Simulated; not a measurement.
Results of a calculation; reference values are marked as such.
Pr39+, 20 electrons, occupied as [Ar] 3d2. Level of theory: non-relativistic Kohn-Sham, PBE, spin-polarised, spherical densities, point nucleus; open shells are filled with parallel spins first (spin-orbit coupling, left out, can overturn this in heavy ions); relativity is left out, which matters for an element this heavy (a radial shooting solver on a logarithmic mesh with Libxc functionals).

Normalised radial functions P(r) = r R(r), r in bohr:

```
   r/bohr * 3d up, o 4s up (the largest magnitude, 2.16, reaches the edge; | marks zero, & curves that meet)
  0.00108                             *o
 0.001547                             * o
   0.0022                             * o
 0.003154                             *  o
 0.004521                             *   o
 0.006479                             *    o
 0.009213                             *     o
  0.01321                             *     o
  0.01893                             |*   o
  0.02713                             |*o
  0.03858                           o |  *
  0.05529                     o       |      *
  0.07925                    o        |            *
   0.1136                          o  |                    *
   0.1628                             |         o                *
   0.2315                             |            o            *
   0.3318                        o    |               *
   0.4756        o                    |    *
   0.6817               o             |*
   0.9694                          o  *
    1.389                             &
```

3d up: eigenvalue -2772.1 eV, 0 radial nodes, <r> = 0.222 bohr, 90 % of the charge inside 0.338 bohr. 4s up (empty): eigenvalue -1595.3 eV, 3 radial nodes at r = 0.0328, 0.123, 0.308 bohr, <r> = 0.506 bohr, 90 % of the charge inside 0.711 bohr.

Run time: the run behind this took 0.12 s of wall time on one thread (processor not recorded).
